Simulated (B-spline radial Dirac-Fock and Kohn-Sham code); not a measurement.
# K-shell conversion coefficients of Hs against transition energy

These are calculated numbers from a radial finite-basis atomic code; the model is a Dirac-Hartree-Slater potential of the neutral atom with a Latter tail (no hole, which puts coefficients of high multipoles low close above an edge), finite nucleus with surface currents. Subshells within 1 keV of threshold and pair formation are left out.

| energy (keV) | E2 | E3 | E4 | E5 | M3 | M4 |
| --- | --- | --- | --- | --- | --- | --- |
| 193 | 0.0976 | 0.0705 | 0.0371 | 0.0171 | 20.2 | 9.99 |
| 200 | 0.103 | 0.0920 | 0.0635 | 0.0394 | 20.1 | 12.3 |
| 232 | 0.111 | 0.164 | 0.203 | 0.235 | 16.9 | 16.8 |
| 302 | 0.0970 | 0.200 | 0.358 | 0.601 | 9.40 | 13.0 |
| 321 | 0.0916 | 0.196 | 0.364 | 0.636 | 8.03 | 11.5 |
| 357 | 0.0818 | 0.183 | 0.356 | 0.650 | 6.02 | 9.01 |
| 370 | 0.0785 | 0.178 | 0.349 | 0.644 | 5.45 | 8.25 |
| 467 | 0.0584 | 0.137 | 0.276 | 0.521 | 2.82 | 4.39 |
| 500 | 0.0532 | 0.125 | 0.251 | 0.473 | 2.32 | 3.61 |
| 1000 | 0.0187 | 0.0412 | 0.0750 | 0.126 | 0.332 | 0.480 |
| 1090 | 0.0163 | 0.0355 | 0.0637 | 0.105 | 0.263 | 0.377 |
| 1260 | 0.0129 | 0.0275 | 0.0482 | 0.0778 | 0.180 | 0.253 |
| 1570 | 0.00889 | 0.0186 | 0.0316 | 0.0491 | 0.102 | 0.140 |
| 1790 | 0.00709 | 0.0147 | 0.0246 | 0.0374 | 0.0732 | 0.0995 |
| 1940 | 0.00616 | 0.0127 | 0.0210 | 0.0317 | 0.0600 | 0.0810 |
| 2000 | 0.00584 | 0.0120 | 0.0198 | 0.0298 | 0.0556 | 0.0750 |

Task: How fast do they fall between 1790 and 2000 keV?

Result: As powers of the energy: E2 E^-1.75, E3 E^-1.82, E4 E^-1.92, E5 E^-2.06, M3 E^-2.49, M4 E^-2.56. Within one type (E or M) the higher multipoles fall faster.

Timing: 5 of the runs behind this took 1.5 to 7.7 s of wall time each (median 1.8 s), on one thread of AMD EPYC 9R45 (Zen 5). The hosts were shared with other jobs, which can slow a run.
